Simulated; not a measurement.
A nudged elastic band was laid between two geometries of C3H5ClOSi (11 atoms, charge 0, multiplicity 1).

Theory: RKS CAM-B3LYP-D4/def2-SVP.

```
movable images  : 7
climbing image  : yes
spring          : 5.0 eV/Å²
optimiser       : quadratic models (default)
start path      : through a guess of the saddle point
force threshold : 0.03 eV/Å
iteration limit : 53
end points      : relaxed
```

First end point:

```xyz
11
Properties=species:S:1:pos:R:3
C 0.824 -1.769 -0.306
Si -0.591 -0.751 0.345
Cl -2.310 -1.250 -0.716
C -0.251 1.021 0.149
C -0.014 2.202 -0.001
O 0.277 3.452 -0.185
H 1.002 -1.543 -1.367
H 0.609 -2.844 -0.211
H 1.745 -1.544 0.254
H -0.877 -1.052 1.769
H -0.349 4.021 0.289
```

Last end point:

```xyz
11
Properties=species:S:1:pos:R:3
C 0.826 -1.767 -0.319
Si -0.524 -0.744 0.452
Cl -2.347 -1.325 -0.368
C -0.255 1.022 0.133
C -0.068 2.199 -0.101
O 0.167 3.443 -0.378
H 1.801 -1.499 0.115
H 0.869 -1.588 -1.403
H 0.648 -2.839 -0.150
H -0.630 -0.981 1.913
H -0.422 4.023 0.128
```

Question: Which bonds break or form, and what moves?

Answer: No bond is made or broken. The dihedral H9–C1–Si2–Cl3 goes from -179 to -58°. The two ends are copies of one structure, up to a mirror image or an exchange of like atoms.

Question: What energy profile does the band end with?

Answer: It converged. The highest image is number 4 of 0 to 8, 0.073 eV above the ends, which have the same energy within 2 meV. A vibrational analysis at the climbing image gives one clearly imaginary mode, 168i cm⁻¹: a first-order saddle point.

```csv
image,path coordinate (Å),energy (eV),dihedral H9–C1–Si2–Cl3 (°)
0,0.00,0.000,-179
1,0.45,0.009,-166
2,0.90,0.035,-150
3,1.34,0.061,-135
4,1.79,0.073,-118
5,2.24,0.062,-103
6,2.68,0.035,-87
7,3.13,0.010,-72
8,3.57,0.000,-58
```

Question: What is the geometry of the highest image?

Answer: 
```xyz
11
Properties=species:S:1:pos:R:3
C 0.836 -1.775 -0.315
Si -0.536 -0.742 0.433
Cl -2.352 -1.299 -0.422
C -0.257 1.026 0.133
C -0.060 2.204 -0.085
O 0.188 3.451 -0.342
H 1.588 -1.131 -0.792
H 0.430 -2.456 -1.076
H 1.335 -2.380 0.456
H -0.683 -0.980 1.890
H -0.423 4.027 0.141
```

Question: What are the harmonic wavenumbers there?

Answer: 168i, 75, 99, 112, 207, 275, 304, 466, 493, 531, 566, 714, 759, 767, 878, 890, 1213, 1274, 1284, 1438, 1441, 2266, 2366, 3066, 3163, 3170, 3805 cm⁻¹.

Run time: 5.7 min on 2 threads of Intel(R) Xeon(R) CPU @ 2.80GHz (Skylake/Cascade Lake), on a shared host, peak memory 0.37 GiB.
